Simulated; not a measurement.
Coulomb parameter of the 5f shell of the californium ion Cf2+ in the model configuration [Rn] 5f8.5 7s1.5, as a second difference U = [E(n + 0.25) + E(n - 0.25) - 2 E(n)] / (0.25)^2 with all orbitals relaxed. "Bare": the charge of the atom changes with n. "Screened": the 7s shell takes up the change at fixed total charge, which measures U(5f,5f) + U(7s,7s) - 2 U(5f,7s). Method: scalar-relativistic Kohn-Sham, PBE, spin-unpolarised, spherical densities, finite nucleus; Fermi nuclear charge, rms radius 5.84 fm (estimated from 0.836 A^(1/3) + 0.57 fm); computed with a radial shooting solver on a logarithmic mesh with Libxc functionals.

case                 configuration  E - E(n) (eV)
start             [Rn] 5f8.5 7s1.5          0.000
bare +0.25       [Rn] 5f8.75 7s1.5         -6.381
bare -0.25       [Rn] 5f8.25 7s1.5          7.305
screened +0.25  [Rn] 5f8.75 7s1.25         -2.204
screened -0.25  [Rn] 5f8.25 7s1.75          2.493

U(bare) = 14.782 eV, U(screened by 7s) = 4.629 eV, against the Slater integral F0(5f,5f) = 22.335 eV with frozen orbitals.

Cost: 5 timed runs behind this took 0.19 s of wall time each, on one thread (processor not recorded).
